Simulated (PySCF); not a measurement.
COS, charge +1, doublet, geometry from GFN2-xTB (a state made from the parent by changing its charge; the spin is typed, not shown lowest); PBE0/cc-pVDZ (PySCF).

A correct input:

Input for PySCF:
```python
from pyscf import gto, scf, dft

mol = gto.Mole()
mol.atom = '''
    O    -0.00000000   -0.00000000   -1.68367357
    C    -0.00000000   -0.00000000   -0.55245671
    S     0.00000000    0.00000000    1.04900805
'''
mol.basis = 'cc-pvdz'
mol.charge = 1
mol.spin = 1
mol.verbose = 3
mol.build()

mf = dft.UKS(mol)
mf.xc = 'pbe0'
mf.kernel()
```

It converges to -510.87764 Eh.

Edit:
```diff
 mf = dft.UKS(mol)
-mf.xc = 'pbe0'
+mf = mf.define_xc_('0.25*HF + 0.75*PBE, PBE', xctype='GGA')
 mf.kernel()
```

**Question.** What does the program do after this edit?

**Answer.** The hybrid was given through define_xc_ with an HF term, but mf.xc is left at its non-hybrid default, so the exact exchange is never added and the functional is not PBE0. This run also doesn't converge (`SCF not converged.`); it stops near -501.39 Eh, far above the PBE0 energy.

Edit:
```diff
 mf = dft.UKS(mol)
-mf.xc = 'pbe0'
+mf.xc = '0.25*HF + 0.75*PBE + PBE'
 mf.kernel()
```

**Question.** What happens when this is run?

**Answer.** The text has no comma between exchange and correlation, so each PBE is read as exchange plus correlation; both are overcounted and the functional is not PBE0. This run also doesn't converge (`SCF not converged.`); it stops near -550.22 Eh, far below the PBE0 energy.
